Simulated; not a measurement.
Results of a calculation; reference values are marked as such.
Question: Coulomb parameter of the 5f shell of neutral neptunium in the model configuration [Rn] 5f2 6d1 7s2 7p2, as a second difference U = [E(n + 0.5) + E(n - 0.5) - 2 E(n)] / (0.5)^2 with all orbitals relaxed. "Bare": the charge of the atom changes with n. "Screened": the 7p shell takes up the change at fixed total charge, which measures U(5f,5f) + U(7p,7p) - 2 U(5f,7p). Level of theory: Dirac Kohn-Sham, LDA (Slater exchange, Perdew-Wang correlation), spin-unpolarised, spherical densities, finite nucleus; open shells are shared between the two j in proportion to 2j + 1; Fermi nuclear charge, rms radius 5.7436 fm (a radial shooting solver on a logarithmic mesh with Libxc functionals). Estimate both.

Answer: U(bare) = 11.434 eV, U(screened by 7p) = 5.693 eV. The step up makes a negative ion, whose loosely bound charge lowers the bare value.

Timing: 5 timed runs behind this took 0.15 to 0.17 s of wall time each (median 0.16 s), on one thread (processor not recorded).
